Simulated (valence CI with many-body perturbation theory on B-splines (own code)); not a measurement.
**Lr XXXIII in brief**

Computed by configuration interaction combined with many-body perturbation theory (CI+MBPT): three valence electrons over a frozen Dirac-Fock core [Xe] 4f14, radial functions for each j: 7 s, 7 p, 8 d, 6 f, 4 g, 1 h, with the one-electron correlation potential Σ1 (screened to all orders), the two-electron term Σ2, the three-electron term Σ3, Breit, model QED; selected single and double excitations, second order for the rest, scaled by the run's own slope (own B-spline code, finite nucleus).

No measured spectrum was set against this ion. As an estimate, large intervals hold to a few tenths of a per cent, small ones and those within an open d or f shell to about a per cent. The list stops below the first excitations out of the core.

Levels are named by their leading jj configuration (3d3/2^4 stands for four electrons in 3d with j = 3/2), which in mixed levels can hold well under half, so a name can repeat and another be missing.

Rates and lifetimes use the calculated energies. Strong lines usually hold to 10 to 20 %, long lifetimes can be off by a factor of two.

What is the ground level?

(5d3/2^3) J=3/2, composition 43 % 5d³ ⁴F + 40 % 5d³ ²D + 12 % 5d³ ²P, g = 0.738.

What is the ionisation energy?

1022.6 eV; NIST lists 1020 ± 4 eV (theoretical).

How well does LS coupling describe the low levels?

Among the lowest 19 levels the leading LS term, summed over configurations, holds 57 % on average. For single configurations the figures are 57 % in LS and 99 % in jj coupling. Terms mix most in the J = 3/2 level at 182950 cm⁻¹, where the leading one holds 38 %.

The calculation behind this took 49 s (wall time) on one thread of Intel Xeon at 2.3 GHz. The host was shared with other jobs, which can slow a run.
